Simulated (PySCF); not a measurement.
## TDDFT excited states: C4H9NOSi2

Species: C4H9NOSi2.
Cartesian coordinates in Å at the PBE0-D3(BJ)/def2-SVP level; atoms count from 1:
```
atom  x, y, z in Å
N1    -3.8428    0.9481    2.2378
C2    -3.2884    0.6011    1.2817
C3    -2.5471    0.1656    0.1053
C4    -1.4090    1.1254   -0.3618
Si5   -0.5203   -0.4322   -0.9612
O6     1.1015   -0.6072   -0.7193
Si7    2.3826   -0.4121    0.3219
C8    -1.7501   -1.1646    0.2724
H9    -3.2755    0.0480   -0.7147
H10   -0.8966    1.5565    0.5134
H11   -1.7137    1.9401   -1.0318
H12   -0.7945   -0.7837   -2.3817
H13    3.6423   -0.6325   -0.4396
H14    2.3710    0.9697    0.8905
H15    2.2859   -1.3987    1.4384
H16   -1.3038   -1.2095    1.2793
H17   -2.3127   -2.0902    0.0934
```

Method used: PySCF, TDDFT wB97X-D/def2-SVPD, vertical, gas phase, core orbitals frozen in the response.

| state | E (eV) | ν̃ (cm⁻¹) | f | main configurations (H = HOMO, L = LUMO) |
| --- | --- | --- | --- | --- |
| S1 | 7.43 | 59910 | 0.0006 | H→L (63%) |
| S2 | 7.48 | 60310 | 0.0001 | H-1→L+2 (27%), H-3→L+2 (12%), H-3→L+8 (11%) |
| S3 | 7.51 | 60600 | 0.0010 | H-1→L (66%), H-3→L (11%) |
| S4 | 7.69 | 62000 | 0.0001 | H-1→L+2 (24%), H→L+1 (16%), H-2→L+5 (16%) |
| S5 | 7.76 | 62600 | 0.034 | H→L+2 (24%), H-2→L+2 (11%), H-1→L+5 (9%) |
| S6 | 8.03 | 64800 | 0.0002 | H→L+1 (26%), H-4→L (18%), H→L+4 (12%) |

The lowest singlet comes at 167 nm (717 kJ/mol) in the vacuum ultraviolet; it is very weak; its leading configuration is HOMO→LUMO (63%). The most intense listed level is S5 at 7.76 eV (160 nm, f = 0.034), 0.33 eV above S1. Löwdin shares by element: HOMO carbon 37% or more, oxygen 16%, silicon 15% or more (atoms not listed hold the other 32%); LUMO silicon 49%, oxygen 12%, hydrogen 8% or more (atoms not listed hold the other 31%). The listed states span 0.61 eV, and the widest gap between neighbours is 0.27 eV (S5 to S6). Of the 6 states listed, 1 reaches f = 0.01 and 3 stay under 0.0005. Orbital energies (eV): HOMO-3 -11.37, HOMO-2 -11.23, HOMO-1 -10.38, HOMO -10.35, LUMO 1.41, LUMO+1 1.79, LUMO+2 1.93. Only the lowest 6 singlets were computed, as vertical energies without vibronic structure.

On an Arm Neoverse V1 with one thread, no GPU, shared host, this took 94 s wall (with the writing of density and orbital grids).

One conformer stands for the species.
